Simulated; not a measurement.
Kinetic energies: the exact non-interacting value of the Kohn-Sham orbitals and orbital-free approximations, in hartree. Species: Rf3+ [Rn] 5f14 7s1; Co4+ [Ar] 3d5. All-electron calculation, non-relativistic Kohn-Sham, exchange-only PBE, spin-polarised, spherical densities, point nucleus. Program: a radial shooting solver on a logarithmic mesh with Libxc functionals. Every spin shell is full or empty, so the densities are truly spherical. Functionals are evaluated on that one density, not self-consistently.

functional         Rf3+     Co4+
exact           34333.3  1377.33
Thomas-Fermi      32881   1288.1
von Weizsacker    11124   711.03
TF + vW           44005   1999.1
TF + vW/9         34117   1367.1
TF + vW/5         35106   1430.3
LC94              34348   1377.4
APBEK             34353   1378.7
revAPBEK          34394   1382.3
Perdew 92         34120   1367.2
Thakkar           34045   1371.8
LKT               39288   1719.7
PG1               38186   1650.2
DePristo-Kress    34267   1376.3
Ernzerhof         34180   1373.2

Cost: of two timed runs behind this, the shorter took 0.15 s of wall time and the longer 0.38 s, on one thread (processor not recorded).
